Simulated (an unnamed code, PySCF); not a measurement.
Molecule: CH$_{5}$FO, net charge 0, singlet state. 
Structure (B3LYP-D3(BJ)/def2-TZVP (unnamed code) minimum search):
```
O
H 1 0.9632
C 1 1.4338 2 109.55
H 3 1.0873 1 106.44 2 -179.38
H 3 1.0917 4 109.16 1 119.64
H 3 1.0923 4 108.99 5 120.05
H 1 1.6443 2 113.28 3 -123.90
F 7 0.9497 1 173.34 2 103.94
```

Dipole moments at this geometry, in debye (magnitudes).

| level | program | dipole (D) |
|---|---|---|
| HF/def2-TZVPD | PySCF | 4.36 |
| BP86/def2-TZVPD | PySCF | 4.16 |
| TPSS/def2-TZVPD | PySCF | 4.17 |
| M06-L/def2-TZVPD | PySCF | 4.09 |
| r2SCAN/def2-TZVPD | unnamed code | 4.19 |
| BHLYP/def2-TZVPD | unnamed code | 4.30 |
| r2SCANh/def2-TZVPD | unnamed code | 4.21 |
| M06-2X/def2-TZVPD | PySCF | 4.27 |
| CAM-B3LYP/def2-TZVPD | PySCF | 4.28 |
| CCSD(T)/aug-cc-pVDZ | unnamed code | 4.17 |
